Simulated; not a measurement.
CH$_{6}$OSeSi, SMILES `C[SiH](O)[SeH]`, 10 atoms. The species carries charge 0 and has multiplicity 1. Correlated methods include outer-core shells of Se, which these sets cover unevenly. Scalar relativity is left out up to krypton. All runs use 4 threads of an Intel Xeon 6975P-C on a shared host. Correlated methods freeze the cores.

**Question.** How many basis functions does each run have, and how long does it take? RHF-MP2/def2-QZVPP energy; RKS PBE0-D4/def2-TZVP relaxation (7 steps); RKS LC-ωPBE/def2-TZVPP energy; RKS HSE06 (plane-wave form)-D4/def2-TZVPP energy; direct RPA on PBE orbitals/def2-TZVPP energy; RKS PBE0-D4/def2-SVP energy; RKS CAM-B3LYP-D4/def2-TZVPP energy; RKS ωB97M-V/def2-SVP energy; RKS BHLYP-D4/def2-TZVPP energy; RHF-CCSD(T)/def2-TZVPP energy; RHF-CCSD(T)/def2-SVP energy; RKS PBE0-D4/def2-TZVP frequencies. (Best estimate.)

**Answer.** Computed: Other jobs shared the machine, so times are rough.

| level | job | functions | wall time | peak host memory (GiB) |
| --- | --- | --- | --- | --- |
| RKS PBE0-D4/def2-SVP | energy | 108 | 0.85 s | 0.24 |
| RKS LC-ωPBE/def2-TZVPP | energy | 236 | 1.5 s | 0.44 |
| RKS HSE06 (plane-wave form)-D4/def2-TZVPP | energy | 236 | 1.8 s | 0.67 |
| RKS BHLYP-D4/def2-TZVPP | energy | 236 | 1.8 s | 0.67 |
| RKS CAM-B3LYP-D4/def2-TZVPP | energy | 236 | 2.1 s | 0.72 |
| direct RPA on PBE orbitals/def2-TZVPP | energy | 236 | 2.5 s | 0.54 |
| RKS ωB97M-V/def2-SVP | energy | 108 | 2.7 s | 0.35 |
| RHF-CCSD(T)/def2-SVP | energy | 108 | 2.9 s | 0.5 |
| RHF-MP2/def2-QZVPP | energy | 453 | 12 s | 2.6 |
| RKS PBE0-D4/def2-TZVP | relaxation (7 steps) | 183 | 14 s | 0.51 |
| RHF-CCSD(T)/def2-TZVPP | energy | 236 | 33 s | 4.7 |
| RKS PBE0-D4/def2-TZVP | frequencies | 183 | 77 s | 0.56 |

LC-ωPBE has ω = 0.4 bohr⁻¹.
